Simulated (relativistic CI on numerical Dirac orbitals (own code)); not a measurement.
Calculated at this level of theory: Dirac-Coulomb-Breit CI, separate exchange-only KLI orbitals for each configuration, model QED (radiative potential, 1s self-energy scaled to tabulated hydrogen-like ionisation energies), unscaled Slater integrals (own radial code, finite nucleus).

The strongest absorption lines from the ground level of an ion, among the configurations computed and to levels below about 2970 eV (vacuum wavelength in nm, gf): 0.54846 (0.13), 0.74753 (0.86), 1.3782 (2), 2.9398 (1.6), 4.5981 (0.042).

(1) Which ion is it?
A. Rf66+
B. Cf62+
C. Rf68+
D. Ds74+

Answers

(1) C. Rf68+ has 36 electrons and the ground level 4s²4p⁶ ¹S0; the strongest line goes to 4s²4p⁵4d ³D°1. The pattern of lines fixes the number of electrons, and along that sequence the line energies rise steadily with the charge (about as its square where n changes within one kind of shell, about linearly where n is kept but much faster in heavy ions where fine structure, which grows about as Z⁴, sets the gap, and irregularly where shells cross), which fixes Z. Configurations outside the model, such as inner-shell arrays, can give stronger lines. At this charge energies of transitions that change n are usually good to better than 1 %, and those within a shell (Δn = 0) to a few per cent.

LS names give the leading component of a level, which can be under half, so a name can repeat, a term be missing and a line seem to break the LS rules.

Timing: the run behind this took 2.4 s of wall time on one thread of AMD EPYC 7R43 (Zen 3). The host was shared with other jobs.
